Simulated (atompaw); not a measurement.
## Sr: PAW (atompaw) pseudisation with LDA (PW92), scalar-relativistic reference atom.

Input for atompaw 4.2.0.5:

```
Sr 38
LDA-PW scalarrelativistic loggrid 1500 logderivrange -5 5 251
5 5 4 0 0 0
5 0 1
5 1 0
4 2 0
0 0 0
c
c
c
v
v
c
c
v
v
c
v
2
3.00 2.30 2.05 2.70
n
n
y
1.05
n
custom rrkj vanderbiltortho gaussian
3 0 troulliermartins
2.40
3.00
2.45
2.95
3.00
3.00
PWSCFOUT
UPFDX 0.0125d0 UPFXMIN -7.d0 UPFZMESH 38.d0
END
```

Command:

```bash
atompaw < Sr.input > Sr.log
```

The program printed (summary file):

```
[... start of the log left out ...]
   Valence                  :     -252.20655695345499

 PAW parameters:
       lmax =            2
         rc =    2.9997982665051386
        irc =         1115
   rc_shape =    2.3028418953278234
    rc_vloc =    2.0611501751790611
    rc_core =    2.7079636743545499
   Vloc: Norm-conserving Troullier-Martins with l= 3;e=   0.0000E+00
   Projector type: RRKJ pseudization + Vanderbilt ortho.
   Gaussian compensation charge shape with gausstol =   1.0000E-04

 Number of basis functions     6
 No.   n  nodes  l      Energy         Cp coeff         Occ
  1    4    3    0   -0.3478515E+01  0.2395928E+00  0.2000000E+01
  2    5    4    0   -0.6307931E+00  0.4738484E+01  0.1000000E+01
  3    4    2    1   -0.2147681E+01  0.7334882E+00  0.6000000E+01
  4    5    3    1   -0.4082602E+00  0.1652877E+02  0.0000000E+00
  5    4    1    2   -0.5139082E+00 -0.3799395E+01  0.0000000E+00
  6  999    2    2    0.1050000E+01 -0.2108158E-01  0.0000000E+00

 Eigenvalues of overlap operator (in the basis of projectors):
    1       -1.33020968E+00
    2        3.75908419E-01
    3        7.89376520E-01
    4        1.54376575E+01
    5        1.03667051E+02
    6        2.30214808E+03

The overlap operator has at least one negative eigenvalue!
It might be not positive definite...
Program is stopping.
This probably means that your projectors are too similar
or that your PAW basis is incomplete.
Advice: try to change your input parameters (f.i. : reference energies).
```

The run stopped because the overlap operator built from these waves and projectors is not positive definite.

The run took about 4.6 s on one core of a shared server CPU.
